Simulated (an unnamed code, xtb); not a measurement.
One start, two levels: C3H8Ge2 (intended: SMILES [GeH3][CH2][C]1=[CH][GeH2]1), all coordinates scaled by 1.40.

```xyz
13

Ge     1.2488     2.2307    -1.3983
C     -0.6341     0.2730    -1.5888
C     -0.7580    -0.7546     0.2211
C     -1.8697    -1.1761     1.8786
Ge     0.4148    -2.2814     1.8783
H      3.1691     1.3349    -0.9305
H      0.6918     3.6114     0.1802
H      1.3788     3.2932    -3.2856
H     -2.0107     0.9125    -1.9176
H     -0.2398    -0.7161    -2.7194
H     -3.1730    -0.9668     2.6282
H      0.1334    -4.4218     1.6598
H      1.6485    -1.3389     3.3941
```
Charge 0, spin multiplicity 1.

With GFN2-xTB (xtb 6.7.1) the first stationary point (minimum) lies 437.5 kcal/mol below the start; it ends as a complex of C3H6Ge + GeH2 (closest contact C4···Ge5 2.6 Å).

Task: What does PBE0/def2-TZVP, restricted (unnamed code) give from the same start?

Result: A different structure: the first stationary point (minimum) lies 547.3 kcal/mol below the start; the intended bonds are there; point group C1.
Distances (Å): Ge1–C2 1.974, Ge1–H6 1.537, Ge1–H7 1.537, Ge1–H8 1.539, C2–C3 1.470, C2–H9 1.095, C2–H10 1.093, C3–C4 1.325, C3–Ge5 1.923, C4–Ge5 1.905, C4–H11 1.084, Ge5–H12 1.532, Ge5–H13 1.532; angles (°): C2–Ge1–H6 109.8, C2–Ge1–H7 109.5, C2–Ge1–H8 109.3, H6–Ge1–H7 109.4, H6–Ge1–H8 109.3, H7–Ge1–H8 109.5, Ge1–C2–C3 110.8, Ge1–C2–H9 108.0, Ge1–C2–H10 106.6, C3–C2–H9 111.4, C3–C2–H10 111.3, H9–C2–H10 108.5, C2–C3–C4 139.5, C2–C3–Ge5 151.4 (the first ones only). PBE0: Another start of this set ends 6.70 kcal/mol lower at this level ([CH3][GeH2][C]1=[CH][GeH2]1; C1).
PBE0: The multiplicity was held at 1; other spin states were not compared, and one may lie lower. Bonds are judged by distance (1.2 times the sum of covalent radii, 1.32 for bridging hydrogen, 1.5 where pieces are held stiffly; atoms across a flat four-ring of two O, N, S or halogen bridges, and doubly bridged s-block atoms, are not joined).
